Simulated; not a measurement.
A set of 12 reactions (substitution), with CCSD(T)/CBS values in kJ/mol:

```tsv
reaction	ΔE
`CC(C)(C)Br` + HBr → `CBr` + `CC(C)Br`	29.5
`C=NBC[SiH3]` + `FCS` → `FCSC[SiH3]` + `BN=C`	54.3
`CCOC=O` + H₂Se → `O=C[SeH]` + `CCO`	52.5
`C=C(C)[SiH2][SiH3]` + `CC(N)N` → `CNC(C)N` + `C=C[SiH2][SiH3]`	39.5
`C#C[Si](Cl)(Cl)C#C` + `CNCN` → `C#CN(C)CN` + `C#C[SiH](Cl)Cl`	73.7
`C#C[SiH2]CCl` + `[SiH3][TeH]` → `[SiH3][Te]CCl` + `C#C[SiH3]`	36.4
`C[NH][GeH]([F])[Cl]` + `[Cl][Hf]([Cl])([Cl])[SeH]` → `C[Se][Hf]([Cl])([Cl])[Cl]` + `[NH2][GeH]([F])[Cl]`	-36.2
`CC(C)[NH][Zr]([Cl])([Cl])[Cl]` + `[NH2][In]([Cl])[Cl]` → `CC(C)[NH][In]([Cl])[Cl]` + `[NH2][Zr]([Cl])([Cl])[Cl]`	11.5
`O=C(O)[CH2][GeH3]` + `[SiH3]S` → `[SiH3]S[CH2][GeH3]` + `O=CO`	45.7
`CCC(N)=O` + `OB(F)F` → `CCOB(F)F` + `NC=O`	65.8
`[SiH3]O[CH2][AlH][Cl]` + HCl → `Cl[CH2][AlH][Cl]` + `O[SiH3]`	-47.0
`CC(C)(C)Br` + `[OH][AlH2]` → `CC(C)(C)[O][AlH2]` + HBr	35.7
```

Isolated molecules relaxed with PBE0-D4/def2-TZVP; ΔE leaves out vibrations. CCSD(T)/CBS is the MP2 limit (def2-TZVPP, def2-QZVPP) plus CCSD(T) − MP2 in def2-TZVPP, frozen cores. This one scheme is used for every species. Functionals use def2-TZVPP. Elements past krypton have def2 core potentials. For Br, Ge, Hf, In, Se, Te, Zr outer-core shells are correlated without core-valence functions, which leaves a few kJ/mol of doubt a bond. Scalar relativity is left out up to krypton. One conformer a species, not always the lowest. Close contacts that the SMILES don't draw, and that count in the energies: Al···Cl 2.46 Å in `Cl[CH2][AlH][Cl]`.

Task: Give the mean, mean absolute and largest difference (level minus CCSD(T)/CBS, kJ/mol) for: PBE-D4, ωB97M-V, B2PLYP, PBE, r2SCAN, PBE0, MP2/def2-TZVPP, SCS-MP2/def2-TZVPP, CCSD/def2-TZVPP, HF/def2-QZVPP, MP2/def2-QZVPP, SCS-MP2/def2-QZVPP, HF/CBS(def2), MP2/CBS(def2). (An estimate is asked.)

Result: The calculation gave: 
| level | mean | mean absolute | largest |
| --- | --- | --- | --- |
| PBE-D4 | -3.5 | 5.2 | -17.6 |
| ωB97M-V | 0.0 | 3.8 | -8.0 |
| B2PLYP | -1.9 | 3.5 | -10.0 |
| PBE | -4.1 | 5.5 | -18.4 |
| r2SCAN | -1.3 | 3.9 | -12.3 |
| PBE0 | -1.6 | 4.8 | -16.8 |
| MP2/def2-TZVPP | 1.1 | 2.9 | -7.4 |
| SCS-MP2/def2-TZVPP | -0.1 | 1.6 | 4.6 |
| CCSD/def2-TZVPP | 1.2 | 3.6 | -6.3 |
| HF/def2-QZVPP | -0.3 | 10.9 | -18.0 |
| MP2/def2-QZVPP | 0.6 | 3.5 | 9.1 |
| SCS-MP2/def2-QZVPP | -0.6 | 1.9 | 4.2 |
| HF/CBS(def2) | -0.3 | 10.9 | 18.0 |
| MP2/CBS(def2) | 0.3 | 4.1 | 11.3 |

The largest T1 diagnostic in the set is 0.016, for `BN=C` (customary mark 0.02).

CCSD(T)/CBS is a level of theory with its own doubt, and the functionals carry their triple-zeta basis error, so these figures describe this set and don't rank the functionals.

Wall times of runs on species here (2 to 17 atoms): PBE-D4/def2-TZVPP single point (46 runs), 0.25 to 33 s each on 2 to 4 threads, plus one NVIDIA H100 GPU for 4 of the runs; wB97M-V/def2-TZVPP single point (46 runs), 0.8 s to 2.6 min each on 2 to 4 threads, plus one NVIDIA H100 GPU for 4 of the runs; MP2/def2-QZVPP single point (39 runs), 4.3 to 92 s each on 2 to 4 threads, plus one NVIDIA H100 GPU for 6 of the runs; PBE0-D4/def2-TZVP vibrational analysis (38 runs), 1.5 s to 5.7 min each on 2 to 4 threads, plus one NVIDIA H100 GPU for 4 of the runs. They ran on various AMD EPYC, Arm Neoverse and Intel Xeon processors (where recorded). Some hosts and some GPUs were shared, and the program was a development build.
